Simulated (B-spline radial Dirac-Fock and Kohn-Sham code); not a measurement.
# Form factor and incoherent scattering function of Am⁵⁸⁺

System: Am⁵⁸⁺, [Kr] 4d1.

Calculated with an atomic code on a B-spline grid, using Dirac-Fock densities. f₀ is the Fourier transform of the spherical electron density, S the Waller-Hartree incoherent function, and s = sin θ/λ. The electron scattering factor follows from the Mott-Bethe formula f_e = 0.023934 Å⁻¹·(Z − f₀)/s².

```csv
s (Å⁻¹),f₀,S,f_e (Å)
0,37.000,0.000,–
0.07,36.955,0.044,283.521
0.09,36.925,0.072,171.600
0.11,36.889,0.108,114.945
0.13,36.845,0.150,82.361
0.16,36.765,0.227,54.445
0.2,36.634,0.352,34.923
0.24,36.475,0.504,24.318
0.3,36.185,0.777,15.641
0.37,35.773,1.160,10.354
0.45,35.211,1.674,7.067
0.55,34.385,2.409,4.796
0.68,33.137,3.481,3.202
0.84,31.397,4.904,2.157
1.03,29.158,6.640,1.485
1.26,26.391,8.695,1.034
1.55,23.102,11.115,0.716
1.9,19.719,13.726,0.499
2.33,16.513,16.428,0.346
2.86,13.599,19.069,0.238
3.51,10.838,21.680,0.164
4.31,8.219,24.375,0.112
5.29,6.198,27.037,0.076
```

f₀ starts at the number of electrons, 37, and has fallen to half at s ≈ 2.06 Å⁻¹. The sum of ⟨r²⟩ over the electrons is 1.253 bohr². For an ion f_e diverges as s goes to zero, because of the net charge.
